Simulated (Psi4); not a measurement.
H₄F₂Ga₂, singlet, geometry from GFN2-xTB (such geometries of metal compounds can be far from the true shape).

Psi4 was given this input:
```
memory 2 GB

molecule {
0 1
Ga    1.56446201    0.01320108    0.00068489
Ga   -1.56446201   -0.01320108   -0.00068489
F    -0.01047728    1.24119614    0.00902794
H     2.15845771    0.00795785    1.41089961
H     2.15951905    0.02847765   -1.40900930
F     0.01047728   -1.24119614   -0.00902794
H    -2.15951905   -0.02847765    1.40900930
H    -2.15845771   -0.00795785   -1.41089961
}

set {
  basis 3-21g
}

energy('pbe')
print_variables()
```

### Question
What does this run give for the number of basis functions, dipole moment, total energy, nuclear repulsion energy?

### Answer

```
Item                               Value
-------------------------  -------------
number of basis functions             72
dipole moment                     0.00 D
total energy               -4031.1589 Eh
nuclear repulsion energy     548.9963 Eh
```
